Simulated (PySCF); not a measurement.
## Ds¹⁰⁵⁺: ionisation energy

Ds¹⁰⁵⁺ [He] 2s2 2p1 (2P) → Ds¹⁰⁶⁺ [He] 2s2 (1S), as a difference of total energies. Calculation: PySCF 2.14, in an uncontracted even-tempered set (17 s from 110 bohr⁻², ratio 2.2; 10 p from 140 bohr⁻², ratio 2.2; 5 d from 510 bohr⁻², ratio 2.4; 5 f from 770 bohr⁻², ratio 2.4; 4 g from 1200 bohr⁻², ratio 2.4); no relativity, point nucleus. Correlated levels: nothing frozen; virtual orbitals above 40 to 60 times the deepest correlated orbital energy dropped. The calculations carry no spin-orbit coupling.

```csv
method,ionisation energy (eV)
UHF,38896.7
LDA,38879.9
PBE,38898.2
PBE0,38898.0
r2SCAN,38902.4
r2SCANh,38901.9
M06-L,38900.8
MP2 (all electrons),38890.8
SCS-MP2 (all electrons),38889.4
```

Task: How much does correlation contribute at MP2 (all electrons)?

Result: 38890.8 − (38896.7) = -5.9 eV, measured against UHF.

A first-order spin-orbit estimate (lowest level to lowest level, LS coupling) adds 2872.2 eV.

The gap to the reference is mostly relativistic.

First order in ζ underestimates the shift of j = l − 1/2 levels at high Z.

For comparison: 50700 ± 600 eV (theoretical estimate listed by NIST; NIST Atomic Spectra Database, ionization energies).
